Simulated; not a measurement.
Fr, configuration [Hg] 6p5.75 7s1 6d0.25 (fractional occupations, a model configuration). Method: scalar-relativistic Kohn-Sham, r2SCAN, spin-polarised, spherical densities, finite nucleus; open shells are filled with parallel spins first (spin-orbit coupling, left out, can overturn this in heavy ions); meta-GGA in the generalised Kohn-Sham scheme; Fermi nuclear charge, rms radius 5.6951 fm; computed with a radial shooting solver on a logarithmic mesh with Libxc functionals.

Unscreened Slater integrals over Kohn-Sham orbitals (cm^-1). They are taken over the spin-up orbitals. Empty in this configuration: 7p.

integral    value
F0(6d,6d)   34498
F2(6d,6d)   16271
F4(6d,6d)   10219
F0(6d,7s)   35627
G2(6d,7s)   16343
F0(6d,6p)   46072
F2(6d,6p)   15147
G1(6d,6p)   13332
G3(6d,6p)  8101.1
F0(6d,6s)   47133
G2(6d,6s)  5186.9
F0(6d,7p)   28995
F2(6d,7p)   13202
G1(6d,7p)   14170
G3(6d,7p)  9046.9
F0(7s,7s)   37116
F0(7s,6p)   46102
G1(7s,6p)  4175.0
F0(7s,6s)   47061
G0(7s,6s)  1592.5
F0(7s,7p)   30078
G1(7s,7p)   16606
F0(6p,6p)   88124
F2(6p,6p)   47667
F0(6p,6s)   97388
G1(6p,6s)   60185
F0(6p,7p)   33808
F2(6p,7p)  6495.1
G0(6p,7p)  1212.0
G2(6p,7p)  1593.5
F0(6s,6s)  111580
F0(6s,7p)   34309
G1(6s,7p)  2113.1
F0(7p,7p)   26258
F2(7p,7p)   14051

Derived for the open shells (J is the average intra-shell exchange parameter used in DFT+U). 6p: J = F2/5 = 9533 cm^-1. 6d: Racah B = F2/49 - 5 F4/441 = 216.2 cm^-1, C = 35 F4/441 = 811.0 cm^-1, C/B = 3.75, F4/F2 = 0.628, J = (F2 + F4)/14 = 1892 cm^-1.

Time and hardware: the calculation behind this took 0.34 s of wall time on one thread (processor not recorded).
